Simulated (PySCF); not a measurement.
Structure problem from calculated spectra and properties.

Formula: C4H7N3.

| Quantity | Value |
| --- | --- |
| UV, first state | lowest singlet excitation: 6.04 eV (205 nm, f = 0.000) [TDDFT CAM-B3LYP/def2-SVPD] |
| Couplings | largest of the computed one-bond spin–spin couplings (means over like bonds): 13C–1H +213.6, 13C–1H +143.5 (×3), 13C–1H +134.6 (×3), 13C–13C +62.3, 15N–15N -21.1, 15N–13C -13.6, 15N–13C -12.9, 15N–13C -12.8 Hz [B3LYP/pcJ-1, spin–dipole term left out for some pairs] |
| 1H NMR | chemical shifts (computed TMS as zero) by class: 7.65 (1 H), 3.63 (3 H), 2.51 (3 H) ppm [GIAO PBE0/pcSseg-1] |
| 13C NMR | chemical shifts (computed TMS as zero) by class: 153.2 (1 C), 147.2 (1 C), 31.1 (1 C), 12.6 (1 C) ppm [GIAO PBE0/pcSseg-1] |
| Dipole | 6.27 D [CAM-B3LYP/def2-SVPD] |
| Polarisability | 65.0 au [CAM-B3LYP/def2-SVPD] |
| Rotational structure | rotational constants A, B, C: 3.994, 3.411, 1.883 GHz [GFN2-xTB] |
| UV, strongest line | among the 8 lowest singlet transitions: S5 at 7.02 eV (177 nm, f = 0.148) [TDDFT CAM-B3LYP/def2-SVPD] |
| NMR, other nuclei | isotropic shieldings of nuclei other than C and H, by class: -96 (1 N), -95 (1 N), 82 (1 N) ppm [GIAO PBE0/pcSseg-1] |

Electronic properties: PySCF, gas phase, density fitting. Levels stand in brackets. Geometry: GFN2-xTB; no solvent, vibrations or thermal averaging. Each NMR value is the plain mean over a class of atoms that symmetry, rotation or inversion makes alike.

Question: Propose a structure and show how it fits.

Answer: Numbering: `[CH3:1][c:2]1[n:3][n:4][cH:5][n:6]1[CH3:7]`. Its formula, C4H7N3, gives 3 degrees of unsaturation: 1 ring and 2 π bonds in the structure found (Kekulé form). 4 carbons fall into 4 classes; from least to most shielded: substituted aromatic carbon [C2] (153.2 ppm), aromatic CH next to a ring nitrogen [C5] (147.2 ppm), N-methyl carbon [C7] (31.1 ppm), benzylic-type carbon [C1] (12.6 ppm). Hydrogen classes from least to most shielded: 1 H on an aromatic CH next to a ring nitrogen, C5 (7.65 ppm), 3 H on an N-methyl carbon, C7 (3.63 ppm), 3 H on a benzylic-type carbon, C1 (2.51 ppm, a mean of values up to 0.9 ppm apart in this geometry). The other shieldings belong to: -96 ppm, pyridine-type nitrogen [N3]; -95 ppm, pyridine-type nitrogen [N4]; 82 ppm, pyrrole-type nitrogen [N6]. The couplings run between: +213.6 Hz, aromatic CH next to a ring nitrogen [C5] and its hydrogen; +143.5 Hz, N-methyl carbon [C7] and its hydrogen (with 2 like pairs); +134.6 Hz, benzylic-type carbon [C1] and its hydrogen (with 2 like pairs); +62.3 Hz, benzylic-type carbon [C1] and substituted aromatic carbon [C2]; -21.1 Hz, pyridine-type nitrogen [N3] and pyridine-type nitrogen [N4]; -13.6 Hz, pyrrole-type nitrogen [N6] and aromatic CH next to a ring nitrogen [C5]; -12.9 Hz, pyrrole-type nitrogen [N6] and substituted aromatic carbon [C2]; -12.8 Hz, pyrrole-type nitrogen [N6] and N-methyl carbon [C7]. The optimised geometry has point group Cs and is an asymmetric top. Structure: `n1(C)cnnc1C`. Computed isomers that give other values at the same levels: `CCn1ccnn1` (13C chemical shifts (computed TMS as zero) by class: 138.7 (1 C), 127.8 (1 C), 46.5 (1 C), 20.8 (1 C) ppm); `Cc1cnn(C)n1` (13C chemical shifts (computed TMS as zero) by class: 147.3 (1 C), 139.0 (1 C), 41.3 (1 C), 12.8 (1 C) ppm); `CCn1nccn1` (13C chemical shifts (computed TMS as zero) by class: 138.5 (2 C), 51.7 (1 C), 19.5 (1 C) ppm). The assignments are read from this structure; whether some other isomer fits the data as well wasn't checked.

Wall-clock times with 14 atoms in the input: PBE0/pcSseg-1 NMR shielding (4 runs), 15 to 47 s each; TDDFT CAM-B3LYP/def2-SVPD, 94 s; B3LYP/pcJ-1 indirect spin-spin coupling, 2.2 min. They ran on one thread of Arm Neoverse V1 or Intel Xeon Platinum 8488C (where recorded). The times give a sense of scale, and aren't a controlled comparison. Some hosts were shared, so the times are rough.
